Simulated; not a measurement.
One start relaxed at several levels (unnamed code in def2-TZVP; correlated levels with the program's default frozen cores; the program runs unrestricted): LiCl, multiplicity 3.

```xyz
2

Li    -0.5628    -0.5266    -0.5803
Cl     0.5628     0.5266     0.5803
```
Charge 0, spin multiplicity 3.

MP2 started from a stationary point reached with r2SCANh/def2-TZVP; CCSD(T) started from a stationary point reached with r2SCANh/def2-TZVP. Bonds are judged by distance (1.2 times the sum of covalent radii, 1.32 for bridging hydrogen, 1.5 where pieces are held stiffly; atoms across a flat four-ring of two O, N, S or halogen bridges, and doubly bridged s-block atoms, are not joined).

The multiplicity alone is fixed; the levels may sit in different spatial states.

```csv
level,first stationary point,lowering from it (kcal/mol),final structure,point group,lowest mode (cm⁻¹),"rough cost (core-s, shared machine)"
r2SCANh,shallow minimum of a very loose contact (lowest mode 39 cm⁻¹),0.0,"separated Li + Cl (closest contact Li···Cl 4.1 Å), [Cl].[Li]",C∞v,39,50
CAM-B3LYP,shallow minimum of a very loose contact (lowest mode 18 cm⁻¹),0.0,"separated Li + Cl (closest contact Li···Cl 4.8 Å), [Cl].[Li]",C∞v,18,20
MP2,shallow minimum of a very loose contact (lowest mode 15 cm⁻¹),0.0,"separated Li + Cl (closest contact Li···Cl 5.4 Å), [Cl].[Li]",C∞v,15,10 (from a pre-relaxed start)
CCSD(T),shallow minimum of a very loose contact (lowest mode 15 cm⁻¹),0.0,"separated Li + Cl (closest contact Li···Cl 5.3 Å), [Cl].[Li]",C∞v,15,300 (from a pre-relaxed start)
```

Which piece holds the spin is not read from the run. Distances between the pieces and their soft modes are only loosely converged.
r2SCANh, CAM-B3LYP: At this level the state lies 109.0 kcal/mol above the end found at multiplicity 1.
r2SCANh: At the end point <S²> = 2.01.
CAM-B3LYP: At the end point <S²> = 2.00.
MP2: At this level the state lies 108.0 kcal/mol above the end found at multiplicity 1.
MP2, CCSD(T): At the end point <S²> of the reference = 2.01.
MP2, CCSD(T): Frozen core orbitals: 5, fewer than the noble-gas cores hold.
CCSD(T): At this level the state lies 104.9 kcal/mol above the end found at multiplicity 1.
